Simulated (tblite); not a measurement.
C3H6GeO.
SMILES with atom numbers: `[CH2:1]=[CH:2][GeH2:3][CH:4]=[O:5]` (hydrogens: H6, H7 on C1; H8 on C2; H9, H10 on Ge3; H11 on C4)

Computed with GFN2-xTB (tblite), gas phase: L-BFGS steps from a force-field or distance-geometry start until the largest atomic force falls under 0.01 eV/Å.

Step 93: E = -418.3449 eV
```
atom  x, y, z in Å  |  force x, y, z in eV/Å
C1     -1.8343    0.0604    0.9120    0.007   0.001  -0.029
C2     -1.1569    0.0579   -0.2255   -0.005  -0.029   0.033
Ge3     0.6141   -0.7308   -0.4741    0.003  -0.008   0.023
C4      1.9580    0.7378   -0.2850   -0.005  -0.009   0.053
O5      2.4729    1.3126   -1.1997    0.042   0.011  -0.043
H6     -1.4468   -0.3974    1.8087    0.008  -0.061  -0.028
H7     -2.8104    0.5136    1.0022    0.022   0.042  -0.003
H8     -1.5731    0.5524   -1.0939   -0.049  -0.014  -0.027
H9      0.7403   -1.3835   -1.8200   -0.036   0.038  -0.007
H10     0.8650   -1.7667    0.5886    0.000   0.017   0.036
H11     2.1765    1.0465    0.7608    0.014   0.012  -0.009
```

Step 94: E = -418.3457 eV
```
atom  x, y, z in Å  |  force x, y, z in eV/Å
C1     -1.8400    0.0559    0.9132   -0.015  -0.014   0.029
C2     -1.1529    0.0601   -0.2173    0.009  -0.008  -0.036
Ge3     0.6164   -0.7335   -0.4674    0.003   0.003   0.014
C4      1.9590    0.7385   -0.2892    0.011   0.009  -0.002
O5      2.4818    1.2949   -1.2120    0.015  -0.018   0.006
H6     -1.4649   -0.4165    1.8079    0.003  -0.053  -0.029
H7     -2.8134    0.5161    0.9989    0.027   0.037   0.003
H8     -1.5606    0.5693   -1.0824   -0.028  -0.029  -0.017
H9      0.7416   -1.3764   -1.8187   -0.038   0.033   0.004
H10     0.8703   -1.7752    0.5901   -0.006   0.029   0.028
H11     2.1683    1.0696    0.7510    0.017   0.011   0.002
```

Step 95: E = -418.3467 eV
```
atom  x, y, z in Å  |  force x, y, z in eV/Å
C1     -1.8448    0.0509    0.9134   -0.008   0.003  -0.003
C2     -1.1501    0.0621   -0.2128   -0.004  -0.021  -0.010
Ge3     0.6187   -0.7345   -0.4611   -0.006   0.017   0.002
C4      1.9630    0.7383   -0.2918   -0.017   0.008   0.007
O5      2.4889    1.2810   -1.2207    0.028  -0.013  -0.006
H6     -1.4775   -0.4325    1.8043    0.010  -0.057   0.004
H7     -2.8150    0.5187    0.9972    0.029   0.020   0.004
H8     -1.5548    0.5780   -1.0748   -0.012  -0.015  -0.035
H9      0.7386   -1.3672   -1.8179   -0.030   0.019   0.015
H10     0.8727   -1.7791    0.5945   -0.010   0.034   0.016
H11     2.1658    1.0870    0.7437    0.021   0.003   0.007
```

Task: Estimate the geometry and energy of step 96. (The exact step hangs on the optimiser's Hessian estimate; all steps are aligned on step 95, rigid shifts and turns removed.)

Result: E = -418.3478 eV, largest force 0.082 eV/Å
```
atom  x, y, z in Å  |  force x, y, z in eV/Å
C1     -1.8468    0.0474    0.9120    0.005  -0.035   0.074
C2     -1.1493    0.0644   -0.2118    0.003  -0.041  -0.009
Ge3     0.6199   -0.7335   -0.4566   -0.018   0.026  -0.014
C4      1.9677    0.7380   -0.2936   -0.034   0.027  -0.006
O5      2.4975    1.2713   -1.2261    0.025  -0.026   0.010
H6     -1.4838   -0.4515    1.7986   -0.016   0.003  -0.039
H7     -2.8133    0.5226    0.9979    0.026  -0.003   0.010
H8     -1.5559    0.5818   -1.0712    0.011   0.015  -0.055
H9      0.7331   -1.3608   -1.8167   -0.016   0.005   0.025
H10     0.8719   -1.7759    0.6025   -0.013   0.035   0.000
H11     2.1645    1.0989    0.7390    0.027  -0.006   0.003
```

The energy changes by -0.0011 eV. The first-order estimate −F·Δx gives -0.0018 eV and the mean of the old and new forces, exact on a quadratic surface, -0.0011 eV. The step makes an angle of 61° with the force vector and moves no atom by more than 0.021 Å.

The cost below is that of the whole relaxation. Hardware: one thread, Arm Neoverse N1 (aarch64), no GPU, on a shared host. Cost: 0.82 s.
